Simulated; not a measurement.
Values are calculated unless marked as measured or tabulated.
Fr I, 87 electrons, occupied as [Xe] 4f14 5d10 6s1 6p6 7s1 7p1 (not the ground configuration). Level of theory: scalar-relativistic Kohn-Sham, PBE, spin-unpolarised, spherical densities, finite nucleus; Fermi nuclear charge, rms radius 5.6951 fm (a radial shooting solver on a logarithmic mesh with Libxc functionals).

X-ray form factor f0, the Fourier transform of the density (f0(0) = 87):

| sin(theta)/lambda (1/angstrom) | f0 (electrons) |
|---|---|
| 0.05 | 84.936 |
| 0.1 | 81.138 |
| 0.15 | 77.099 |
| 0.2 | 72.919 |
| 0.25 | 68.838 |
| 0.3 | 65.031 |
| 0.4 | 58.285 |
| 0.5 | 52.418 |
| 0.6 | 47.274 |
| 0.8 | 39.022 |
| 1 | 32.838 |
| 1.25 | 26.776 |
| 1.5 | 22.065 |
| 2 | 16.285 |

Cost: the calculation behind this needed 0.19 s of wall time on one thread (processor not recorded).
